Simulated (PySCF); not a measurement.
Compound: trans-Mo(NH3)2(CO)4, C₄H₆MoN₂O₄ (singlet state).
Cartesian coordinates in Å at the PBE0-D3(BJ)/def2-SVP level; atoms count from 1:
```
atom  x, y, z in Å
Mo1   -0.0018    0.0008    0.0049
N2    -0.0278   -0.0050    2.2955
H3    -0.4852    0.8223    2.6751
H4     0.9073   -0.0314    2.6982
H5    -0.5285   -0.8096    2.6691
N6     0.0244    0.0028   -2.2860
H7     0.5278    0.8054   -2.6604
H8    -0.9098    0.0313   -2.6908
H9     0.4799   -0.8264   -2.6635
C10    2.0185   -0.0111    0.0015
O11    3.1735   -0.0178    0.0017
C12   -2.0219    0.0145   -0.0142
O13   -3.1766    0.0221   -0.0446
C14    0.0104    2.0207    0.0158
O15    0.0168    3.1755    0.0277
C16   -0.0146   -2.0198    0.0106
O17   -0.0209   -3.1748    0.0196
```

Computed at PBE0/pcSseg-1 (def2-TZVP on Mo) (PySCF, non-relativistic but for the core potentials past Kr), with Q(14N) = 0.02044 b, Q(17O) = −0.0256 b: N2, 14N (I = 1): χzz = -2.946 MHz, η = 0.003; O11, 17O (I = 5/2): χzz = 1.015 MHz, η = 0.786.

Problem. Where would the pure quadrupole (NQR) lines of 14N at N2 fall for the rigid, isolated species?

Solution. From ν± = (3/4)|χ|(1 ± η/3) and ν0 = |χ|η/2: ν+ 2.212 MHz, ν− 2.208 MHz, ν0 0.004 MHz (nitrogen bonded to Mo and 3 H).

Problem. Find the zero-field quadrupole resonance frequencies of 17O at O11.

Solution. From the eigenvalues of H = χ/[4I(2I − 1)] × [3Iz² − I(I + 1) + η(Ix² − Iy²)], steps between neighbouring levels, labelled as for η = 0: ±1/2↔±3/2 0.232 MHz, ±3/2↔±5/2 0.278 MHz (oxygen bonded to C).

In a crystal, neighbours and librations shift these lines. Atoms past krypton carry effective core potentials; spin–orbit coupling is left out. These gradients aren't converged with respect to the basis.

The run behind these numbers computed NMR shieldings as well. The run took 3.2 min wall (grids of density and orbitals included) on an Intel Xeon at 2.50 GHz with one thread, shared host with 64 logical CPUs at a one-minute load of 61, and the process peaked at 1.4 GiB of memory.
